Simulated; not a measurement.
Cr II, configuration [Ne] 3s2 3p5 3d5 4s1 (not the ground configuration).

Calculated with a radial shooting solver on a logarithmic mesh with Libxc functionals: scalar-relativistic Kohn-Sham, PBE, spin-polarised, spherical densities, finite nucleus; open shells are filled with parallel spins first; Fermi nuclear charge, rms radius 3.6452 fm.

Energy parts (eV):
| part | energy |
|---|---|
| total | -28544.416 |
| kinetic | 28835.012 |
| electron-nucleus | -67846.751 |
| Hartree | 11787.880 |
| exchange-correlation | -1320.557 |

Orbitals (lengths in bohr, moments of r in powers of bohr; r(max) is where P^2 peaks):
| orbital | occ. | eigenvalue (eV) | <r> | r(max) | <r^4> |
|---|---|---|---|---|---|
| 1s up | 1 | -5896.457 | 0.06355 | 0.04161 | 0.00007589 |
| 1s down | 1 | -5896.025 | 0.06355 | 0.04160 | 0.00007587 |
| 2s up | 1 | -681.2374 | 0.2933 | 0.2434 | 0.01813 |
| 2s down | 1 | -678.9622 | 0.2926 | 0.2433 | 0.01792 |
| 2p up | 3 | -574.8992 | 0.2600 | 0.1976 | 0.01419 |
| 2p down | 3 | -572.9194 | 0.2593 | 0.1975 | 0.01398 |
| 3s up | 1 | -88.9528 | 0.8941 | 0.7744 | 1.376 |
| 3s down | 1 | -82.0461 | 0.8992 | 0.7758 | 1.422 |
| 3p up | 3 | -60.1941 | 0.9506 | 0.7937 | 1.977 |
| 3p down | 2 | -53.4543 | 0.9606 | 0.7962 | 2.105 |
| 3d up | 5 | -16.3477 | 1.218 | 0.8115 | 9.285 |
| 4s up | 1 | -12.2591 | 2.822 | 2.412 | 131.0 |
| 3d down | 0 | -10.3495 | 1.318 | 0.8270 | 14.54 |

The highest occupied level is 4s up at -12.259 eV. The spin density at the nucleus is 5.234 e/bohr^3 (1s -0.409, 2s -1.810, 3s 1.017, 4s 6.437). Spin moment in Bohr magnetons: 7. The density falls to 0.001 e/bohr^3 at r = 3.95 bohr.

The calculation behind this took 0.14 s of wall time on one thread (processor not recorded).
